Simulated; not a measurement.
The numbers below are computed, except where a source is named.
Pr III, configuration [Xe] 4f3 (the NIST ground configuration). Code: a radial shooting solver on a logarithmic mesh with Libxc functionals. Model: scalar-relativistic Kohn-Sham, RPBE, spin-unpolarised, spherical densities, point nucleus.

Local quantities along the radius. ELF = 1/(1 + alpha^2) is the electron localisation function; alpha = (tau - tau_W)/tau_unif compares the Pauli kinetic energy density with that of the uniform gas. tau is taken from the large components.

r (bohr),ELF,alpha
0.0009937,0.999,0.02380
0.001157,0.999,0.02394
0.001347,0.999,0.02425
0.001568,0.999,0.02476
0.001825,0.999,0.02550
0.002108,0.999,0.02647
0.002454,0.999,0.02783
0.002857,0.999,0.02962
0.003326,0.999,0.03196
0.003872,0.999,0.03503
0.004507,0.998,0.03907
0.005247,0.998,0.04444
0.006108,0.997,0.05168
0.007111,0.996,0.06164
0.008279,0.994,0.07565
0.009561,0.991,0.09457
0.01113,0.985,0.1239
0.01296,0.972,0.1685
0.01508,0.946,0.2381
0.01756,0.892,0.3487
0.02044,0.786,0.5224
0.0238,0.622,0.7797
0.02771,0.451,1.103
0.03225,0.344,1.380
0.03755,0.327,1.433
0.04371,0.399,1.227
0.05048,0.527,0.9474
0.05877,0.661,0.7160
0.06842,0.737,0.5976
0.07965,0.739,0.5948
0.09273,0.654,0.7267
0.108,0.489,1.022
0.1257,0.352,1.357
0.1463,0.352,1.358
0.1703,0.493,1.013
0.1983,0.666,0.7084
0.229,0.749,0.5787
0.2666,0.727,0.6128
0.3103,0.535,0.9317
0.3613,0.258,1.695
0.4206,0.223,1.867
0.4896,0.468,1.067
0.57,0.704,0.6478
0.6636,0.745,0.5855
0.7725,0.649,0.7359
0.8994,0.443,1.120
1.047,0.290,1.566
1.209,0.316,1.470
1.408,0.507,0.9859
1.639,0.677,0.6912
1.908,0.712,0.6360
2.221,0.626,0.7725
2.586,0.416,1.184
3.01,0.167,2.230
3.504,0.037,5.113
4.079,0.005,14.29
4.749,0.000,46.17
5.484,0.000,142.1
6.385,0.000,436.2
7.433,0.000,1343

On this mesh the ELF has minima near r = 0.038, 0.15, 0.42, 1.0 bohr, which separate the shells, and maxima near 0.080 (0.74), 0.23 (0.75), 0.66 (0.74), 1.9 (0.71).

Cost: the calculation behind this needed 0.2 s of wall time on one thread (processor not recorded).
